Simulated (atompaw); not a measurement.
# Building the PAW (atompaw) potential for zinc (PBEsol, scalar-relativistic).

The input file (atompaw 4.2.0.5):

```
Zn 30
GGA-PBESOL scalarrelativistic loggrid 1500 logderivrange -3 5 201
4 4 3 0 0 0
4 1 0
0 0 0
c
c
c
v
c
c
v
v
2
3.00 2.55 2.55 2.50
y
0.75
n
y
0.6
n
y
0.2
n
custom rrkj vanderbiltortho sinc
3 0.5 troulliermartins
3.00
2.35
3.00
3.00
1.05
1.05
PWSCFOUT
UPFDX 0.0125d0 UPFXMIN -7.d0 UPFZMESH 30.d0
END
```

Command:

```bash
atompaw < Zn.input > Zn.log
```

The program printed (summary file):

```
Completed calculations for Zn (AE)

 Exchange-correlation type: GGA, Perdew-Burke-Ernzerhof modified (PBEsol)

 Radial integration grid is logarithmic
 r0 =   2.7940573E-04 h =   8.3821719E-03   n =      1500 rmax =   8.0000000E+01

 Scalar relativistic calculation

 AEatom converged in  44 iterations
   nz     =  30.00
   delta  =       1.273153613608E-17

 All Electron Orbital energies:
  n  l      occupancy      energy
  1  0      2.0000000E+00 -6.9950447E+02
  2  0      2.0000000E+00 -8.5058369E+01
  3  0      2.0000000E+00 -9.4756721E+00
  4  0      2.0000000E+00 -4.4086323E-01
  2  1      6.0000000E+00 -7.3753320E+01
  3  1      6.0000000E+00 -6.1192042E+00
  4  1      0.0000000E+00 -7.9042663E-02
  3  2      1.0000000E+01 -7.4739598E-01

 Total energy
   Total                    :    -3589.20172691634025

 ---
 Completed calculations for Zn (SC)

 Exchange-correlation type: GGA, Perdew-Burke-Ernzerhof modified (PBEsol)

 Radial integration grid is logarithmic
 r0 =   2.7940573E-04 h =   8.3821719E-03   n =      1500 rmax =   8.0000000E+01

 Scalar relativistic calculation

 SCatom converged in   1 iterations
   nz     =  30.00
   delta  =       8.359347461020E-18

 Valence Electron Orbital energies:
  n  l      occupancy      energy
   4  0      2.0000000E+00 -4.4086323E-01
   4  1      0.0000000E+00 -7.9042663E-02
   3  2      1.0000000E+01 -7.4739598E-01

 Total energy
   Total                    :    -3589.20172691612333
   Valence                  :     -240.92330436241636

 PAW parameters:
       lmax =            2
         rc =    3.0177403361801325
        irc =         1109
   rc_shape =    2.5519250114913818
    rc_vloc =    2.5519250114913818
    rc_core =    2.5094956231593568
   Vloc: Norm-conserving Troullier-Martins with l= 3;e=   5.0000E-01
   Projector type: RRKJ pseudization + Vanderbilt ortho.
   Sinc^2 compensation charge shape zeroed at   2.5519E+00

 Number of basis functions     6
 No.   n  nodes  l      Energy         Cp coeff         Occ
  1    4    3    0   -0.4408632E+00  0.2491289E+02  0.2000000E+01
  2  999    4    0    0.7500000E+00  0.1662805E+01  0.0000000E+00
  3    4    2    1   -0.7904266E-01  0.5161208E+03  0.0000000E+00
  4  999    3    1    0.6000000E+00  0.1607331E+02  0.0000000E+00
  5    3    0    2   -0.7473960E+00  0.7963105E+02  0.1000000E+02
  6  999    1    2    0.2000000E+00  0.4007307E+03  0.0000000E+00

 Eigenvalues of overlap operator (in the basis of projectors):
    1        8.28010761E-02
    2        2.07520897E-01
    3        3.01530142E+00
    4        1.34952947E+01
    5        8.73033788E+01
    6        9.13017110E+03

 Orbital leakage outside PAW augmentation regions
   orb  is_core?  %out_of_sphere
   1 0    T           0.00
   2 0    T           0.00
   3 0    T           0.00
   4 0    F          30.60
   2 1    T          -0.00
   3 1    T           0.00
   4 1    F          69.63
   3 2    F           0.72

 Summary of PAW energies
   Total valence energy     :   -240.92330644243245
   Smooth energy            :     56.13887290278640
   One center               :   -297.06217934521885
   Smooth kinetic           :     85.13956091600481
   Vloc energy              :    -18.93043873787389
   Smooth exch-corr         :    -11.26803986894883
   One-center xc            :   -128.86654679875573
```

The run took about 7.8 s on one core of a shared server CPU.
